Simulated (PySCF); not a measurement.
Al2(mu-NH2)2(F)4 (Al2F4H4N2), SMILES [NH2][Al]([F])[F].[NH2][Al]([F])[F] (of the two monomers; the molecule is their bridged dimer), neutral, multiplicity 1.

Coordinates come from a B3LYP-D3(BJ)/def2-SVP optimisation. The isomer is the one that the SMILES or the coordinates give; other isomers of the formula were not compared. Other conformers were not sampled.

Level of theory: IEF-PCM-ωB97X/def2-SVP (PySCF).

The values are the electrostatic part of the solvation free energy, E(continuum) − E(gas) at the gas-phase geometry, in a cavity of scaled van der Waals radii (PySCF's table); cavitation and dispersion terms are not included. A continuum can't describe solvent molecules that bind to the metal. In vacuum the orbital gap is 14.27 eV. The dipole moment in vacuum is 0.00 D.

Computed values in water (ε = 78.36), toluene (ε = 2.37), 2-propanol (ε = 19.26):
| solvent | ε | ΔG(elec) (kcal/mol) | dipole (D) | gap (eV) |
|---|---|---|---|---|
| water | 78.36 | -18.2 | 0.00 | 14.15 |
| toluene | 2.37 | -9.0 | 0.00 | 14.24 |
| 2-propanol | 19.26 | -17.2 | 0.00 | 14.16 |
